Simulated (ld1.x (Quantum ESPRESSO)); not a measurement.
# Configuration tests for Rb (PAW)

ld1.x (Quantum ESPRESSO) 7.5 input, shortened:

```
&input
   title='Rb', zed=37., rel=1, dft='PBE', iswitch=3,
   config='[Kr] 4d-2 5s1 5p0'
 /
 &inputp
   pseudotype=3, lpaw=.true., tm=.true., lloc=-1, rcloc=1.85,
   nlcc=.true.,
   which_augfun='GAUSS', rmatch_augfun=2.30
 /
6
4S  1  0   2.00   0.00  2.10  2.40  0.0
5S  2  0   1.00   0.00  2.10  2.40  0.0
4P  2  1   6.00   0.00  2.60  3.15  0.0
5P  3  1   0.00   0.00  2.60  3.15  0.0
4D  3  2  -2.00   0.30  2.05  2.75  0.0
4D  3  2  -2.00   2.25  2.05  2.75  0.0
 &test
   configts(1)='4s2 4p6 5s1 5p0'
 /
```

Energies are relative to the spin-unpolarised reference configuration 4s2 4p6 5s1 5p0; without spin polarisation the order of configurations can differ from experiment. Not all tests gave a result: test run stopped at test 4 of 5 (negative rho).

Its overlap operator is not positive definite in a basis up to 400 Ry (lowest eigenvalue p -0.89, d -0.47), so the file is unfit for use: the generalised eigenproblem breaks down once the basis is large enough, and its test numbers describe a broken file.

| valence configuration | charge | ΔE all-electron (eV) | error AE − PS (meV) |
| --- | --- | --- | --- |
| 4s2 4p6 5s0 5p0 | +1 | 4.154 | 0.0 |
| 4s2 4p6 5s0.5 5p0 | +0.5 | 1.578 | 0.0 |
| 4s2 4p6 5s0 5p1 | 0 | 1.520 | +1.3 |

Levels in the configuration 4s2 4p6 5s0 5p1:

```
level  all-electron (eV)  pseudo (eV)
   4s            -33.334      -33.338
   4p            -17.375      -17.376
   5p             -1.345       -1.344
```

The ghost test of this file was not conclusive.

Time and hardware: the run behind this took 1.7 s (wall time) on one thread (processor not recorded).
